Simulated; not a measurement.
RuCp(CO)2(PH2) (C₇H₇O₂PRu), relaxed as a singlet with RKS PBE-D4/def2-SVP, starting from the GFN2-xTB geometry. Force threshold 0.03 eV/Å.

In the def2 sets Ru takes a core potential; there is no spin–orbit coupling.

Start:

```xyz
18

Ru   -0.071   -0.399    0.353
C     0.653    1.604   -0.336
C    -0.296    1.166   -1.294
C     0.169   -0.043   -1.860
C     1.465   -0.306   -1.319
C     1.767    0.712   -0.392
H     0.658    2.578    0.140
H    -1.188    1.702   -1.591
H    -0.262   -0.541   -2.719
H     2.148   -1.070   -1.666
H     2.718    0.859    0.103
C     0.207   -0.330    2.179
O     0.405   -0.280    3.307
C    -0.333   -2.228    0.470
O    -0.476   -3.364    0.537
P    -2.426   -0.079    0.722
H    -2.755   -0.964    1.742
H    -2.383    0.982    1.623
```

```
step  energy (eV)  largest force component (eV/Å)  SCF passes
   1  -23313.2690                           1.581          26
   2  -23313.5248                           0.595          22
   3  -23313.5445                           0.246          24
   4  -23313.5540                           0.044          25
   5  -23313.5545                           0.026          25
```

Force components are those of the run's own axes.

End:

```xyz
18

Ru   -0.047   -0.378    0.325
C     0.699    1.655   -0.387
C    -0.280    1.202   -1.332
C     0.192   -0.009   -1.926
C     1.488   -0.304   -1.355
C     1.803    0.724   -0.414
H     0.636    2.566    0.221
H    -1.242    1.685   -1.541
H    -0.328   -0.598   -2.691
H     2.125   -1.158   -1.614
H     2.723    0.797    0.178
C     0.187   -0.282    2.161
O     0.356   -0.205    3.311
C    -0.319   -2.213    0.434
O    -0.467   -3.368    0.482
P    -2.438   -0.083    0.712
H    -2.692   -1.036    1.767
H    -2.397    1.005    1.668
```

By distances, no bond broke or formed. The bond that changes most is P16–H18, from 1.39 to 1.45 Å (atoms count from 1).

No frequencies were taken in this run, so the end may be a saddle point.

Run time 21 s (4 threads of AMD EPYC 7R43 on a shared host).
